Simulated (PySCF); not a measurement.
diethyl ether (C₄H₁₀O), singlet, at a GFN2-xTB geometry. Base run: PBE/6-31G in PySCF.

Geometry (Å):
```xyz
15

C      2.3110     0.4295    -0.1013
C      0.8068     0.6528    -0.1133
O      0.1801    -0.5177     0.3660
C     -1.2007    -0.3968     0.6094
C     -2.0544    -0.3005    -0.6547
H      2.6457     0.2146     0.9097
H      2.5609    -0.4175    -0.7339
H      2.8221     1.3151    -0.4686
H      0.5418     1.5068     0.5312
H      0.4727     0.8814    -1.1361
H     -1.3940     0.4758     1.2540
H     -1.4635    -1.3033     1.1614
H     -3.1057    -0.3614    -0.3871
H     -1.8123    -1.1201    -1.3266
H     -1.8842     0.6401    -1.1731
```
All else is at PySCF's defaults.
Base energy -233.27967 Eh.

The base run was repeated with changes; each row names its change, and settings that it needs were set with it.

```tsv
change	ΔE vs base (mEh)	SCF cycles	outcome
base	0.000	9	converged
DIIS = EDIIS	-	50	not converged
level_shift = 0.3 (with mf.max_cycle = 100)	0.000	12	converged
init_guess = 1e	0.000	15	converged
conv_tol = 1e-7	0.000	8	converged
diis = off; damp = 0.3 (with mf.diis_start_cycle = 200; with mf.max_cycle = 150)	-	150	not converged
damp = 0.5; diis_start_cycle = 5	0.000	11	converged
conv_tol_grad = 1e-3	0.000	9	converged
init_guess = huckel	0.000	13	converged
diis_space = 12	0.000	9	converged
conv_tol = 1e-11	0.000	11	converged
diis = off (with mf.max_cycle = 100)	-	100	not converged
level_shift = 1.0 (with mf.max_cycle = 100)	0.000	27	converged
```
